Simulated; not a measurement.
Initial-state core-level shifts of the uranium ion U3+ when its valence configuration changes from [Rn] 5f3. Calculated with a radial shooting solver on a logarithmic mesh with Libxc functionals: Dirac Kohn-Sham, PBE, spin-unpolarised, spherical densities, finite nucleus; open shells fill j = l - 1/2 first; Fermi nuclear charge, rms radius 5.8571 fm. Shifts are changes of the shell-averaged eigenvalues in eV (positive: less bound); the change of the density at the nucleus, which sets a Mossbauer isomer shift, is in e/bohr^3, on a base of 6.135e+06.

[
 {"valence": "5f2 6d1", "3p": "-5.362", "4p": "-5.287", "4f": "-5.323", "5p": "-5.050", "density at nucleus": "+98.9"},
 {"valence": "5f2.5 7p0.5", "3p": "-4.076", "4p": "-4.034", "4f": "-4.050", "5p": "-3.910", "density at nucleus": "+72.9"},
 {"valence": "5f2 7s1", "3p": "-7.506", "4p": "-7.407", "4f": "-7.441", "5p": "-7.134", "density at nucleus": "+408.1"},
 {"valence": "5f0.5 7s2 7p0.5", "3p": "-20.603", "4p": "-20.261", "4f": "-20.355", "5p": "-19.313", "density at nucleus": "+1017.5"},
 {"valence": "5f2.5 7s0.5", "3p": "-3.647", "4p": "-3.603", "4f": "-3.620", "5p": "-3.483", "density at nucleus": "+194.4"},
 {"valence": "6d1 7s2", "3p": "-22.230", "4p": "-21.823", "4f": "-21.941", "5p": "-20.667", "density at nucleus": "+1050.7"},
 {"valence": "5f2.5 6d0.5", "3p": "-2.620", "4p": "-2.586", "4f": "-2.603", "5p": "-2.479", "density at nucleus": "+48.0"},
 {"valence": "7s2 7p1", "3p": "-25.563", "4p": "-25.111", "4f": "-25.227", "5p": "-23.856", "density at nucleus": "+1151.1"},
 {"valence": "5f0.5 6d2.5", "3p": "-14.243", "4p": "-13.988", "4f": "-14.088", "5p": "-13.206", "density at nucleus": "+267.6"}
]

Run times: 10 timed runs behind this took 0.19 to 0.22 s of wall time each (median 0.2 s), on one thread (processor not recorded).
